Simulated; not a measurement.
Reactions of `Cc1cccc(C(=O)O)c1`.

Program: an electronic-structure code. Geometries: PBE0-D4/def2-TZVP. ΔE: electronic, gas phase. CCSD(T)/CBS adds triple-zeta CCSD(T) − MP2 to the extrapolated MP2 energy (def2 sets, frozen cores). This one scheme is used for every species. DFT in def2-TZVPP. Each species was taken in one conformer, which may not be the lowest.

```csv
reaction,ωB97M-V (kcal/mol),LDA (SPW92) (kcal/mol),CCSD(T)/CBS(def2) (kcal/mol)
`Cc1cccc(C(=O)O)c1` → `CC(=O)Oc1ccccc1`,12.9,13.9,13.8
`Cc1cccc(C(=O)O)c1` → `Cc1ccccc1C(=O)O`,2.5,1.7,2.4
`Cc1cccc(C(=O)O)c1` → `Cc1ccc(C(=O)O)cc1`,-0.4,-0.5,-0.4
`Cc1cccc(C(=O)O)c1` + `O[SiH]` → `CO[SiH]` + `O=C(O)c1ccccc1`,13.4,14.0,14.4
```

Largest T1 diagnostic: 0.016, for `O[SiH]`.

Wall-clock times of runs on species here: PBE0-D4/def2-TZVP vibrational analysis (3 runs), 6 s to 4.2 min each. They ran on 2 to 4 threads of AMD EPYC 7R13 or Arm Neoverse V2 (where recorded), plus one NVIDIA H100 GPU for one of the runs. Some shared hosts and GPUs; development build.
